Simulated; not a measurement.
**Molecular dynamics of H18CO9**

Input file:

```yaml
accuracy: low
crystal:
  lattice:
    - [6.701759, 0.0, 0.0]
    - [0.0, 6.701759, 0.0]
    - [0.0, 0.0, 6.701759]
  atoms:
    - { symbol: O, position: [0.45617182, 0.82148673, 0.74667106] }
    - { symbol: H, position: [0.56656136, 0.90107085, 0.68595299] }
    - { symbol: H, position: [0.47411224, 0.68969788, 0.68698135] }
    - { symbol: O, position: [0.40898566, 0.31400216, 0.29146626] }
    - { symbol: H, position: [0.31010902, 0.22764736, 0.2235593] }
    - { symbol: H, position: [0.39139976, 0.2880766, 0.43319706] }
    - { symbol: O, position: [0.5977915, 0.70271944, 0.10839514] }
    - { symbol: H, position: [0.51734352, 0.61550393, 0.19323427] }
    - { symbol: H, position: [0.51175874, 0.74869311, -0.00266938] }
    - { symbol: O, position: [0.68169272, 0.43189381, 0.76690588] }
    - { symbol: H, position: [0.71423269, 0.29001751, 0.77947844] }
    - { symbol: H, position: [0.69739704, 0.48793062, 0.9018347] }
    - { symbol: O, position: [0.77857492, 0.01039296, 0.58674505] }
    - { symbol: H, position: [0.77109819, 0.05825841, 0.44764847] }
    - { symbol: H, position: [0.85060862, -0.11962599, 0.56891216] }
    - { symbol: O, position: [0.95766603, 0.65328133, 0.54195189] }
    - { symbol: H, position: [0.96508831, 0.59897612, 0.40546939] }
    - { symbol: H, position: [0.86759984, 0.56265285, 0.61500004] }
    - { symbol: O, position: [-0.01864366, 0.45874746, 0.16396089] }
    - { symbol: H, position: [0.12078807, 0.44191504, 0.12392431] }
    - { symbol: H, position: [-0.07253505, 0.32160633, 0.16945698] }
    - { symbol: O, position: [0.74493249, 0.10138981, 0.17884874] }
    - { symbol: H, position: [0.70494215, -0.04031661, 0.15847044] }
    - { symbol: H, position: [0.61593439, 0.16915771, 0.20451431] }
    - { symbol: O, position: [0.20279941, 0.06088824, 1.05324977] }
    - { symbol: C, position: [0.11975332, 0.04636291, 0.89164934] }
    - { symbol: H, position: [0.0654034, 0.18030886, 0.80846864] }
    - { symbol: H, position: [0.09420561, -0.10450054, 0.82250679] }
basis:
  ecutwfc: 420.0
kpoints:
  mp_grid: { grid: [1, 1, 1] }
hamiltonian:
  xc: pbe
scf:
  occupations: { method: fermi_dirac, width: 0.02 }
  lower_state_search: "off"
md:
  timestep: 0.5
  n_steps: 300
  ensemble: nvt_langevin
  temperature: 700.0
  initial_velocities: maxwell_boltzmann
  seed: 666468
  friction: 0.02
```

Command:

```bash
$ dft run input.yaml --threads 1 --pin off --max-ram 3072MiB --backend cpu --events-out ev --progress --plain --runs-dir out
```

It starts from a partly relaxed structure (largest force component 0.59 eV/Å).

Output, in part (step lines):

```
md step     0: t =     0.00 fs  T =   675.0 K  F+E_penalty+E_count = -5645.84780803 eV  E_kin = 2.443014 eV  (9 SCF iters)
md step     1: t =     0.50 fs  T =   609.0 K  F+E_penalty+E_count = -5645.77876385 eV  E_kin = 2.204198 eV  (8 SCF iters)
md step     2: t =     1.00 fs  T =   560.9 K  F+E_penalty+E_count = -5645.60148164 eV  E_kin = 2.030061 eV  (8 SCF iters)
md step     3: t =     1.50 fs  T =   486.3 K  F+E_penalty+E_count = -5645.36658339 eV  E_kin = 1.760212 eV  (8 SCF iters)
md step     4: t =     2.00 fs  T =   392.1 K  F+E_penalty+E_count = -5645.14140443 eV  E_kin = 1.419095 eV  (8 SCF iters)
md step     5: t =     2.50 fs  T =   365.0 K  F+E_penalty+E_count = -5644.98469854 eV  E_kin = 1.321110 eV  (7 SCF iters)
md step     6: t =     3.00 fs  T =   352.8 K  F+E_penalty+E_count = -5644.92379314 eV  E_kin = 1.276728 eV  (7 SCF iters)
md step     7: t =     3.50 fs  T =   353.7 K  F+E_penalty+E_count = -5644.92872891 eV  E_kin = 1.280157 eV  (7 SCF iters)
[... lines left out ...]
md step   300: t =   150.00 fs  T =   674.0 K  F+E_penalty+E_count = -5644.31857482 eV  E_kin = 2.439543 eV  (8 SCF iters)
```

The steps, from the saved trajectory:

```
time (fs)  T (K)  potential energy less start (eV)
      0.0    675                             0.000
      5.0    376                             0.860
     10.0    494                             0.526
     15.0    364                             1.126
     20.0    479                             0.864
     25.0    458                             1.301
     30.0    640                             1.162
     35.0    552                             1.446
     40.0    597                             1.465
     45.0    563                             1.532
     50.0    512                             1.637
     55.0    582                             1.598
     60.0    598                             1.591
     65.0    554                             1.928
     70.0    680                             1.908
     75.0    562                             2.221
     80.0    608                             2.227
     85.0    588                             2.294
     90.0    740                             1.866
     95.0    714                             1.910
    100.0    885                             1.917
    105.0    779                             1.995
    110.0    772                             2.105
    115.0    736                             1.941
    120.0    656                             2.087
    125.0    690                             1.805
    130.0    463                             2.143
    135.0    590                             1.617
    140.0    662                             1.384
    145.0    727                             1.449
    150.0    674                             1.529
```

All steps were run. A run of 0.15 ps of so small a system gives no equilibrium averages. Limits of this set-up: coarse k mesh, low accuracy level.

Mean squared displacements from the first frame to the last, about the centre of mass: O 0.20 Å², H 0.45 Å², C 0.27 Å².

Last frame:

```xyz
28
Lattice="6.7018 0.0000 0.0000 0.0000 6.7018 0.0000 0.0000 0.0000 6.7018" Properties=species:S:1:pos:R:3
O 2.760 5.839 4.387
H 3.530 6.046 3.836
H 2.366 5.047 4.092
O 3.398 2.541 2.115
H 2.527 2.080 2.019
H 3.600 2.479 3.096
O 3.830 4.726 0.112
H 3.336 4.149 0.766
H 3.065 5.102 -0.475
O 4.747 2.774 4.750
H 4.726 1.890 5.152
H 4.339 3.411 5.340
O 5.315 0.202 3.672
H 5.436 0.249 2.691
H 5.857 -0.645 3.672
O 6.657 4.346 3.443
H 6.508 4.180 2.436
H 5.885 4.102 3.940
O -0.062 2.970 0.804
H 0.266 2.602 -0.029
H 0.236 2.217 1.324
O 5.130 0.268 0.654
H 4.391 -0.372 0.488
H 4.622 1.058 0.735
O 1.667 0.738 7.084
C 0.793 0.598 6.181
H 0.740 1.416 5.419
H 0.112 -0.257 6.055
```

Time of the run: 8.4 min on 1 thread of Arm Neoverse V1, on a shared host, peak memory 0.35 GiB.
